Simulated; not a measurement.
Reactions of CH₅ClOSi₂ (`O=C[SiH]([SiH3])Cl`).

Gas-phase electronic energies from the program, PBE0-D4/def2-TZVP geometries. CCSD(T)/CBS adds triple-zeta CCSD(T) − MP2 to the extrapolated MP2 energy (def2 sets, frozen cores). This one scheme is used for every species. Functionals use def2-TZVPP. For Ge outer-core shells are correlated without core-valence functions, which leaves a few kJ/mol of doubt a bond. Scalar relativity is left out up to krypton. Each species was taken in one conformer, which may not be the lowest.

```csv
reaction,r2SCAN-D4 (kJ/mol),CCSD(T)/CBS(def2) (kJ/mol)
`O=C[SiH]([SiH3])Cl` → `Cl[SiH]1CO[SiH2]1`,-92,-93
`O=C[SiH]([SiH3])Cl` + `[OH][GeH2][SH]` → `[SiH3][O][GeH2][SH]` + `O=C[SiH2]Cl`,-87,-96
`O=C[SiH]([SiH3])Cl` + H–F → `O=C[SiH](F)[SiH3]` + HCl,-28,-25
`O=C[SiH]([SiH3])Cl` + `CC(=N)Cl` → `C/C(Cl)=N\[SiH3]` + `O=C[SiH2]Cl`,-21,-26
`O=C[SiH]([SiH3])Cl` + `C[SiH2][AlH][F]` → `C[SiH2][Al]([F])[SiH3]` + `O=C[SiH2]Cl`,-2,-4
`O=C[SiH]([SiH3])Cl` + `C=N` → `C=N[SiH]([SiH3])Cl` + `C=O`,-64,-65
```

Largest T1 diagnostic: 0.015, for `C=O`.

Wall-clock times of runs on species here: PBE0-D4/def2-TZVP vibrational analysis (9 runs), 1.2 s to 2.8 min each. They ran on 2 to 4 threads of Arm Neoverse V1 or Arm Neoverse V2 (where recorded). Some shared hosts; development build.
